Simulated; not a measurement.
Results at the PBE0-D4/def2-TZVP geometry: HOMO–LUMO gap (PBE/def2-TZVPP) 3.99 eV; size of the dipole moment (B3LYP/def2-TZVPP) 2.11 D; LUMO energy (PBE/def2-TZVPP) -1.46 eV.

Each molecule was computed in one conformer, which needn't be the lowest.

(1) Which molecule gave them?
A. `[F][Mo]([F])(=[S])([Cl])[Cl]`
B. `C[O][Mo](=[O])(=[O])[F]`
C. `C[N]=[Mo]([OH])(=[N]C)[O]C`
D. `[O]=[Mo]([F])([Cl])([Cl])[Cl]`

Answers

(1) C. The others give `[F][Mo]([F])(=[S])([Cl])[Cl]`: 2.35, 1.77, -5.47; `[O]=[Mo]([F])([Cl])([Cl])[Cl]`: 1.93, 0.63, -5.94; `C[O][Mo](=[O])(=[O])[F]`: 4.56, 3.74, -3.10.

B3LYP here is the variant with VWN-RPA as its local correlation; programs differ in this.

Wall times of runs on species here: PBE0-D4/def2-TZVP vibrational analysis (3 runs), 2 to 2.7 min each. They ran on 4 threads of Arm Neoverse V1 or Arm Neoverse V2. Shared hosts; development build.
